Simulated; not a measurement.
Insertion of a divalent centre (a silylene, a carbene or their kin)

Start structure (C$_{2}$H$_{8}$SSi, singlet), relaxed at PBE0-D4/def2-TZVP:

Si1  (-0.670, 0.630, 0.480)
C2  (0.953, 0.061, 1.341)
C3  (-1.228, -1.072, -0.219)
H4  (1.058, 2.288, -1.339)
S5  (0.621, 1.051, -1.631)
H6  (1.538, -0.689, 0.801)
H7  (1.604, 0.898, 1.609)
H8  (0.639, -0.396, 2.288)
H9  (-1.681, -1.604, 0.628)
H10  (-0.428, -1.711, -0.607)
H11  (-2.013, -0.981, -0.975)
H12  (-0.392, 1.526, -2.376)
(Å)

The step: C₂H₆Si (C[Si]C) + H₂S → C₂H₈SSi (C[SiH](C)S); bonds formed: Si1–H4; dative contacts that become bonds: Si1–S5; bonds broken: H4–S5. Program: an electronic-structure code. Basis: def2-TZVPP and def2-QZVPP. Cores are frozen in the correlated methods. Extrapolation: Hartree–Fock as exp(−7.88 √X), correlation as X^−2.97. Energies below are by CCSD(T) at an estimated basis limit (MP2 extrapolated from triple and quadruple zeta, plus CCSD(T) − MP2 in triple zeta).

What are the electronic barrier and the energy of the step, from the start structure to the end structure? (To be estimated.)

The calculation gives: Barrier 7.55 kcal/mol; step energy -62.18 kcal/mol (downhill); reverse barrier, their difference, 69.73 kcal/mol. Barrier and step energy count from the start structure, the reverse barrier from the end structure.

The saddle point: One imaginary mode of 245i cm⁻¹.
| pair | start (Å) | saddle (Å) | end (Å) |
| --- | --- | --- | --- |
| Si1–H4 | 3.01 | 1.88 | 1.49 |
| Si1–S5 | 2.51 | 2.66 | 2.15 |
| H4–S5 | 1.34 | 1.45 | 2.99 |

Zero-point energy (harmonic, PBE0-D4): ZPE is 56.82 kcal/mol at the start and 55.19 kcal/mol at the saddle, so the barrier goes from 7.55 to 5.92 kcal/mol.

T1 diagnostic: at most 0.014. The restricted Hartree–Fock reference is unstable towards an unrestricted one at one or more of these structures.

Losses and insertions of silylenes and their heavier kin drive the gas-phase chemistry of silicon and germanium vapour deposition.

For scale, one of the runs: CCSD(T)/def2-TZVPP, 258 basis functions (an equivalent command: `dft run in.yaml --threads 4`). The run took 110 s on 4 CPU threads (shared host), with 5.6 GiB of host memory at its peak.
